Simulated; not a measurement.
Reactions of C$_{2}$H$_{8}$BGaO, SMILES `C[B]([GaH2])CO`.

Calculated with an electronic-structure code (gas phase, PBE0-D4/def2-TZVP geometries, no zero-point term in ΔE). CCSD(T)/CBS adds triple-zeta CCSD(T) − MP2 to the extrapolated MP2 energy (def2 sets, frozen cores). This one scheme is used for every species. For Ga outer-core shells are correlated without core-valence functions, which leaves a few kJ/mol of doubt a bond. Scalar relativity is left out up to krypton. One conformer a species, not always the lowest. Close contacts that the SMILES don't draw, and that count in the energies: O···Ga 2.33 Å in `C[B]([GaH2])CO`; O···Ga 2.13 Å in `B[CH]([GaH2])CO`.

Question: Order these by ΔE at CCSD(T)/CBS, lowest first. (An estimate is asked.)
A. `C[B]([GaH2])CO` + `BN` → `BNCO` + `C[BH][GaH2]`
B. `C[B]([GaH2])CO` + `FC[SiH3]` → `F[CH]([SiH3])[GaH2]` + `CBCO`
C. `C[B]([GaH2])CO` → `B[CH]([GaH2])CO`
D. `C[B]([GaH2])CO` + CH₄ → `CB(C)CO` + `[GaH3]`
E. `C[B]([GaH2])CO` + NH₃ → `C[B](N)[GaH2]` + CH₃OH
F. `C[B]([GaH2])CO` + H₂ → `CBCO` + `[GaH3]`
G. `C[B]([GaH2])CO` + `B1CN1` → `[GaH2][N]1BC1` + `CBCO`
H. `C[B]([GaH2])CO` + CH₃SH → `[SH][GaH2]` + `CB(C)CO`

Answer: H (-162.0 kJ/mol), E (-107.6 kJ/mol), G (-63.9 kJ/mol), C (-30.8 kJ/mol), F (-6.7 kJ/mol), D (+10.2 kJ/mol), B (+19.8 kJ/mol), A (+61.5 kJ/mol).

Largest T1 diagnostic: 0.014, for `[GaH2][N]1BC1`.

Wall-clock times of runs on species here: PBE0-D4/def2-TZVP vibrational analysis (17 runs), 0.15 s to 5.3 min each. They ran on 2 to 4 threads of various AMD EPYC, Arm Neoverse and Intel Xeon processors (where recorded), plus one NVIDIA H100 GPU for one of the runs. Some shared hosts and GPUs; development build.
